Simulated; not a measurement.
Program: an electronic-structure code.

Input file:

```yaml
crystal:
  periodic: [false, false, false]
  atoms:
    - { symbol: "N", position_ang: [-0.698806, 0.106646, -1.039533] }
    - { symbol: Ge, position_ang: [0.439299, -1.100699, -0.260346] }
    - { symbol: S, position_ang: [0.799315, 0.359799, 1.5338] }
    - { symbol: H, position_ang: [-0.794148, 1.102867, -0.673124] }
    - { symbol: H, position_ang: [-0.870261, -0.057883, -2.081601] }
    - { symbol: H, position_ang: [-0.548806, 0.206646, -1.039533] }
basis:
  gaussian: { orbitals: def2-SVP }
hamiltonian:
  xc: pbe
  dispersion: d4
md:
  timestep: 0.5
  n_steps: 25
  ensemble: nvt_langevin
  temperature: 300.0
  initial_velocities: maxwell_boltzmann
  seed: 936333
  friction: 0.05
scf:
  lower_state_search: "off"
```

Launched with:

```bash
$ dft run input.yaml --threads 1 --pin off --max-ram 2048MiB --backend cpu --events-out ev --progress --plain --runs-dir out
```

**Question.** What happens when this is run, and what is wrong with the input?

**Answer.** The last atom was typed 0.18 Å from the first. The program accepted the input, but its numbers aren't properties of this system. All steps were run.

```
md step     0: t =     0.00 fs  T =   250.0 K  F+E_penalty+E_count = -68604.82935128 eV  E_kin = 0.193890 eV  (24 SCF iters)
md step     1: t =     0.50 fs  T = 2129784.3 K  F+E_penalty+E_count = -68862.07765567 eV  E_kin = 1651.775516 eV  (64 SCF iters)
[... lines left out ...]
Total energy: -68852.97250891 eV, -2530.3000694815 hartree
Atom 0 at    -3.587250    -1.863391    -1.025934 Å, force     0.711163     0.433927    -0.158386 eV/Å
Atom 1 at     0.455194    -1.078709    -0.233649 Å, force     0.525143     1.744654     2.180798 eV/Å
Atom 2 at     0.802476     0.366972     1.491314 Å, force    -0.530952    -1.816021    -2.241988 eV/Å
Atom 3 at    -1.384353    -0.112869    -0.915205 Å, force    -0.517834    -0.783983    -0.656561 eV/Å
Atom 4 at    -1.801719    -0.715208    -1.397871 Å, force    -0.187516     0.421430     0.876140 eV/Å
Atom 5 at    42.744357    28.379404    -1.069403 Å, force    -0.000003    -0.000007    -0.000003 eV/Å
Dipole moment:    -0.930525    -0.989308    -0.291241 e Å
```

The PBE-D4/def2-SVP dynamics run behind this (6 atoms in its input) took 41 s of wall time on one thread of Arm Neoverse V1, with a peak memory of 0.13 GiB. The host was shared with other jobs. The program was a development build.
